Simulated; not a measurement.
Reaction (hydrogenolysis of a Ga–F bond): `C[Se][Ga]([F])[F]` + H₂ → `C[Se][GaH][F]` + H–F

Program: an electronic-structure code. Geometries: PBE0-D4/def2-TZVP. ΔE: electronic, gas phase. CBS: MP2 limit from def2 TZ/QZ plus the TZ coupled-cluster correction, frozen cores. This one scheme is used for every species. Functionals use def2-TZVPP. For Ga, Se outer-core shells are correlated without core-valence functions, which leaves a few kJ/mol of doubt a bond. Scalar relativity is left out up to krypton. Each species was taken in one conformer, which may not be the lowest.

(1) Is it downhill or uphill in electronic energy at CCSD(T)/CBS, and by how much? (An estimate is asked.)

(2) What do these levels give: PBE-D4, r2SCAN-D4, r2SCAN, BHLYP, RPA@PBE/def2-TZVPP, HF/CBS(def2)? (Best estimate.)

Largest T1 diagnostic among the species: 0.013.

Answers

(1) The calculation gave: Uphill: ΔE = +51.8 kJ/mol.

(2) The program gave: PBE-D4 53.4, r2SCAN-D4 61.8, r2SCAN 61.5, BHLYP 54.4, RPA@PBE/def2-TZVPP 56.2, HF/CBS(def2) 58.4 kJ/mol.

At CCSD(T), def2-SVP lies +15.7 kJ/mol from the extrapolated value and def2-TZVPP +4.6 kJ/mol. From PBE to PBE0 (25 % exact exchange), in def2-TZVPP and without D4, ΔE moves by −4.6 kJ/mol.

Wall-clock times of runs on species here (2 to 8 atoms): PBE-D4/def2-TZVPP single point (4 runs), 0.1 to 3 s each; CCSD(T)/def2-TZVPP single point (4 runs), 0.1 s to 5 min each. They ran on 2 to 4 threads of Arm Neoverse V1 (where recorded). Some hosts were shared with other jobs. The program was a development build.
